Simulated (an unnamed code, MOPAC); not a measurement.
System: IBr, net charge 0, singlet state. SMILES: BrI
Coordinates optimised at B3LYP-D3(BJ)/def2-TZVP (unnamed code):
```
I
Br 1 2.4998
```

Wanted: vertical electron affinity to the doublet, in eV. Conventions: def2 sets with scalar-relativistic core potentials past Kr; each state is the SCF solution reached for its charge and spin; open shells spin-unrestricted; STO-3G and 3-21G all-electron and non-relativistic; spin-orbit terms left out. Ab initio and DFT rows: single points at B3LYP-D3(BJ) geometries (unnamed code). Semi-empirical rows: differences of heats of formation at the shared geometry for vertical values. Sets without +, aug- or the D of def2-TZVPD hold no diffuse functions, which anions need.

```json
[
 {"species": "charge -1, doublet", "coefficient": "-1", "E at B3LYP/STO-3G (unnamed code), Eh": "-9398.71945", "E at PBE0/def2-TZVPD (unnamed code), Eh": "-2871.65205", "heat of formation at AM1 (MOPAC), kcal/mol": "-43.13"},
 {"species": "charge 0, singlet", "coefficient": "+1", "E at B3LYP/STO-3G (unnamed code), Eh": "-9398.83320", "E at PBE0/def2-TZVPD (unnamed code), Eh": "-2871.58595", "heat of formation at AM1 (MOPAC), kcal/mol": "9.39"}
]
```

 1 Eh = 27.2114 eV and 1 eV = 23.0605 kcal/mol.

Problem. Work the quantity out at each level.

Solution. 
- B3LYP/STO-3G: the sum of coefficient times E is -0.11375 Eh, or -3.095 eV. Result: -3.10 eV.
- PBE0/def2-TZVPD: the sum of coefficient times E is 0.06610 Eh, or 1.799 eV. Result: 1.80 eV.
- AM1: the sum of coefficient times heat of formation is 52.52 kcal/mol, or 2.28 eV.
